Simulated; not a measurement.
Calculated with an electronic-structure code (gas phase, PBE0-D4/def2-TZVP geometries, no zero-point term in ΔE). CCSD(T)/CBS adds triple-zeta CCSD(T) − MP2 to the extrapolated MP2 energy (def2 sets, frozen cores). DFT in def2-TZVPP. For As outer-core shells are correlated without core-valence functions, which leaves a few kJ/mol of doubt a bond. Scalar relativity is left out up to krypton. Each species was taken in one conformer, which may not be the lowest.

Consider the ligand exchange at the Si–O bond: `[SiH3]OC[SiH2]S` + `N[AsH2]` → `N[AsH][SiH3]` + `OC[SiH2]S`.

```json
{"level": "PBE0-D4", "ΔE (kJ/mol)": "49.8"}
{"level": "r2SCANh-D4", "ΔE (kJ/mol)": "59.3"}
{"level": "PBE-QIDH", "ΔE (kJ/mol)": "58.6"}
{"level": "PBE", "ΔE (kJ/mol)": "45.1"}
{"level": "CCSD/def2-SVP", "ΔE (kJ/mol)": "64.0"}
{"level": "CCSD(T)/def2-SVP", "ΔE (kJ/mol)": "62.9"}
{"level": "HF/def2-TZVPP", "ΔE (kJ/mol)": "82.3"}
{"level": "CCSD/CBS(def2)", "ΔE (kJ/mol)": "64.3"}
```

What does CCSD(T)/CBS give? (Estimate.)

The program gave: +62.0 kJ/mol. The listed levels differ from it by -12.2, -2.7, -3.4, -16.9, 2.0, 0.9, 20.3, 2.3 kJ/mol.

Largest T1 diagnostic among the species: 0.012.

From BLYP to BHLYP (50 % exact exchange), in def2-TZVPP and without D4, ΔE moves by +10.5 kJ/mol. Leaving LDA and LC-ωPBE aside and taking each functional with its dispersion term where it has one, the values, not all of them listed here, spread over 25.9 kJ/mol, from PBE-D4 to CAM-B3LYP-D4. LDA lies +3.6 kJ/mol from PBE without D4.

CCSD(T)/CBS has its own doubt, a few kJ/mol and more with outer-core shells, so smaller differences from it don't rank the levels.

Wall times of runs on species here (6 to 13 atoms): PBE-D4/def2-TZVPP single point (4 runs), 1.4 to 4.2 s each; CAM-B3LYP-D4/def2-TZVPP single point (4 runs), 2 to 7 s each; r2SCANh-D4/def2-TZVPP single point (4 runs), 2.4 to 10 s each; PBE0-D4/def2-TZVP vibrational analysis (4 runs), 45 s to 4.9 min each. They ran on 2 to 4 threads of Arm Neoverse V1 or Intel Xeon Platinum 8375C (where recorded). Some hosts were shared with other jobs. The program was a development build.
